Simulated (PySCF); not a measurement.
C₃H₃, charge +1, singlet, geometry from GFN2-xTB (a state made from the parent by changing its charge). Base run: MN15/pcseg-1 (PySCF).

Input for PySCF:
```python
from pyscf import gto, scf, dft

mol = gto.Mole()
mol.atom = '''
    C     1.309918   -0.189567    0.149130
    C     0.099511   -0.014401    0.011329
    C    -1.214158    0.175709   -0.138228
    H     2.358167   -0.341265    0.268470
    H    -1.596211    1.026369   -0.702625
    H    -1.933585   -0.515550    0.300768
'''
mol.basis = 'pcseg-1'
mol.charge = 1
mol.spin = 0
mol.verbose = 5
mol.build()

mf = dft.RKS(mol)
mf.xc = 'mn15'
mf.kernel()
mf.analyze()
```

Each row names what was changed in the base input (with any setting that the change needs).

```tsv
change	ΔE vs base (mEh)	grid points	electrons on the grid
base	0.000	71784	20.00000
grids.atom_grid = (75, 302)	0.000	86872	20.00000
grids.atom_grid = (30, 110)	1.796	14760	19.99993
grids.level = 5	0.002	199560	20.00000
grids.radi_method = mura_knowles	0.000	67896	20.00000
grids.level = 0	17.632	5120	19.98991
grids.atom_grid = (50, 194)	0.007	39552	20.00000
small_rho_cutoff = 0	0.000	71784	20.00000
grids.prune = off	0.000	113256	20.00000
grids.atom_grid = (99, 590)	0.001	193648	20.00000
grids.radi_method = delley	0.000	76320	20.00000
```
